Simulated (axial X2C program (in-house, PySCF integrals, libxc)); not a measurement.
## SiAt⁺: cheaper levels and CCSD(T), 2c

All values were computed with an in-house all-electron X2C program for linear molecules (integrals from PySCF). Two-component (2c) means X2C with spin–orbit coupling and atomic mean-field two-electron Coulomb and Gaunt terms. Basis: At dyall-cv3z [12s14p10d5f1g], Si dyall-v3z [8s7p2d1f] (cores contracted in-house); Gaussian nuclei, density fitting, unrestricted open shells. Masses: At 209.987 u, Si 27.977 u.

State: Ω = 0 (closed shell); fragments At + Si+.

```csv
level,Re (Å),ωe (cm⁻¹),De (eV)
PBE0,2.438,387.9,3.50
HF,2.433,398.9,1.71
CCSD,2.440,394.0,3.07
LDA,2.441,377.7,4.29
```

Correlated methods: 10 electrons correlated (number of frozen shells: At 5 s, 4 p, 3 d, 1 f; Si 2 s, 1 p), 204 virtual spin orbitals or spinors in MP2, 90 natural virtuals in coupled cluster.

CCSD(T), same Hamiltonian and basis:

Re = 2.450 Å, ωe = 385.5 cm⁻¹, De = 3.28 eV; T1 = 0.027 (Lee–Taylor normalisation).

(1) Give the differences from CCSD(T) in the columns below.

The state is a single determinant with fixed occupations, the lowest that a limited PBE0 search found. Closed shells are restricted here (equal orbitals for both partners); the stretched side of such a curve lies too high. De is counted from the lowest determinant-based energies of the atoms at the same level, without counterpoise correction. CCSD and (T) use frozen natural virtuals with an MP2 correction for the truncation; (T) itself is uncorrected, so its De runs slightly low. A 2c atom that is not at its ground J level misses part of its spin–orbit lowering, and De is too large by that part (0.04 eV or less for light atoms). This holds for PBE0, CCSD, LDA, CCSD(T). Without a current term, density functionals place determinants with orbital angular momentum somewhat too high. The T1 diagnostic is large, a sign of multireference character. With the outer-core shells frozen, correlated bond lengths of heavy atoms tend to come out a few hundredths of an ångström too long.

Answers

(1) 

| level | ΔRe (Å) | Δωe (cm⁻¹) | ΔDe (eV) |
| --- | --- | --- | --- |
| PBE0 | -0.012 | 2 | 0.22 |
| HF | -0.017 | 13 | -1.57 |
| CCSD | -0.010 | 8 | -0.21 |
| LDA | -0.009 | -8 | 1.01 |

Time and hardware: 4 timed runs behind this (inputs of 2 atoms) took 3 to 29 s of wall time each, on one thread of AMD EPYC 7B13 (Zen 3). The hosts were shared with other jobs, which can slow a run.
